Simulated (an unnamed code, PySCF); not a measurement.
Gas-phase reaction R1 + R2 → P1, each structure at its B3LYP-D3(BJ)/def2-TZVP stationary point, reached from a drawn start (curvature not checked).
P1, ClH9O4 (SMILES O.O.O.[Cl-].[OH3+]) (charge 0, multiplicity 1):
```xyz
14

O      0.019    -0.014    -1.449
H      0.968    -0.037    -1.033
H     -0.421     0.798    -0.997
H     -0.456    -0.830    -1.036
O      2.146    -0.131    -0.082
H      1.664    -0.150     0.789
H      2.788     0.584    -0.031
O     -0.842     1.866     0.027
H     -0.628     1.379     0.872
H     -1.734     2.217     0.112
O     -0.964    -1.904    -0.076
H     -0.718    -1.490     0.796
H     -1.881    -2.188    -0.014
Cl     0.059    -0.101     2.122
```
R1, ClH7O3 (SMILES Cl.O.O.O) (charge 0, multiplicity 1):
```xyz
11

Cl     2.516     0.113     0.091
H      1.481     1.012     0.073
O      0.248     1.915     0.065
H     -0.540     1.309     0.095
H      0.174     2.434    -0.743
O     -1.680     0.071     0.104
H     -1.146    -0.756     0.059
H     -2.248    -0.011     0.876
O      0.087    -1.998     0.025
H      0.935    -1.524     0.104
H      0.173    -2.565    -0.749
```
R2: H2O (SMILES O), charge 0, multiplicity 1.

P less R. No zero-point or thermal terms. One arrangement of each flexible species, with no search for the lowest. No counterpoise correction.

Frozen-core correlation throughout. CBS(a, b) extrapolates the correlation energy as X⁻³ and adds the Hartree–Fock energy of set b.

Codes used: unnamed code; PySCF for the D3/D4 terms. Each number belongs to the level named beside it.

Q: What is the computed reaction energy (BHLYP-D4/def2-TZVPPD)?

A: -0.52 eV

Q: What is the computed reaction energy (MP2/CBS(aug-cc-pV(T+d)Z, aug-cc-pV(Q+d)Z) + ΔCCSD(T)/aug-cc-pV(D+d)Z)?

A: -0.49 eV

Q: Estimate the reaction energy that MP2/aug-cc-pV(Q+d)Z returns for this input.

A: -0.54 eV
